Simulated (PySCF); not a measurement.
Si(H)2(Cl)(NH2) (ClH4NSi), SMILES N[SiH2]Cl. Heavy atoms are numbered as in [SiH2:1]([NH2:2])[Cl:3]. Hydrogens are named by the atom that carries them.

The structure is a stationary point at ωB97X-D3(BJ)/def2-TZVP. Other conformers were not sampled.

Level of theory: PBE0/def2-TZVPD in PySCF.

Atomic charges (e), one atom of each kind:

```csv
atom,meta-Löwdin,IAO
Si1 (SiH2),0.79,0.94
N2 (NH2),(withheld),-0.87
Cl3,-0.34,-0.36
H on Si1,(withheld),-0.14
H on N2,(withheld),0.28
```

Question: Complete the blanks. (An estimate is asked for; the answer gives what the named calculation found.)

Answer: 
- N2 (NH2), meta-Löwdin: -0.73
- H on Si1, meta-Löwdin: -0.11
- H on N2, meta-Löwdin: 0.24
